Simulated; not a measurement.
Cm I, configuration [Rn] 5f7 6d1 7s2.

All-electron calculation, Dirac Kohn-Sham, PBE, spin-unpolarised, spherical densities, point nucleus; open shells are shared between the two j in proportion to 2j + 1. Program: a radial shooting solver on a logarithmic mesh with Libxc functionals.

Energy parts (hartree):
total: -31366.3790
kinetic: 39504.4357
electron-nucleus: -81961.6818
Hartree: 11609.4045
exchange-correlation: -518.5374

Orbitals (lengths in bohr, moments of r in powers of bohr):
orbital  occ.  eigenvalue (hartree)   <1/r>
1s1/2       2             -4727.535   133.4
2s1/2       2             -897.4967   34.02
2p1/2       2             -866.2110   33.86
2p3/2       4             -691.8496   23.94
3s1/2       2             -229.7189   12.30
3p1/2       2             -215.5704   12.17
3p3/2       4             -174.9392   9.546
3d3/2       4             -153.0669   9.450
3d5/2       6             -145.0392   8.946
4s1/2       2             -60.07715   5.272
4p1/2       2             -53.63644   5.152
4p3/2       4             -42.81578   4.251
4d3/2       4             -32.72800   4.075
4d5/2       6             -30.77020   3.898
4f5/2       6             -17.48887   3.647
4f7/2       8             -16.96028   3.580
5s1/2       2             -13.68457   2.368
5p1/2       2             -11.10784   2.254
5p3/2       4              -8.41393   1.914
5d3/2       4              -4.66549   1.695
5d5/2       6              -4.26346   1.627
6s1/2       2              -2.04764  0.9972
6p1/2       2              -1.28675  0.8834
6p3/2       4              -0.85053  0.7353
5f5/2       3              -0.27250   1.105
5f7/2       4              -0.22126   1.072
7s1/2       2              -0.16670  0.3279
6d3/2     0.4              -0.08729  0.4326
6d5/2     0.6              -0.06633  0.3964

The highest occupied level is 6d5/2 at -1.805 eV. The density falls to 0.001 e/bohr^3 at r = 5.22 bohr.

Timing: the run behind this took 0.24 s of wall time on one thread (processor not recorded).
